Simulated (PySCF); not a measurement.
## Finite-field polarisability of Mo⁺ (molybdenum, charge +1)

[Kr] 4d5, high-spin 6S determinant. Computed with PySCF 2.14 in ANO-RCC-VTZP, with scalar relativity by spin-free X2C-1e. Frozen: [Kr]. Energy changes in a uniform field (μhartree):

| axis | F (au) | HF | MP2 | CCSD | CCSD(T) |
| --- | --- | --- | --- | --- | --- |
| x | 0.0035 | -98.942 | -101.915 | -102.772 | -103.354 |
| x | 0.007 | -396.413 | -408.381 | -411.853 | -414.202 |

(1) Derive α along x at CCSD(T) from the two fields.

(2) And the mean polarisability at each level?

The basis has no added diffuse functions, which lowers α.

## Answers

(1) With ΔE = −αF²/2 − γF⁴/24, α = −(16 ΔE(F) − ΔE(2F))/(6F²) = 16.86 bohr³.

(2) HF 16.15, MP2 16.63, CCSD 16.77, CCSD(T) 16.86 bohr³.
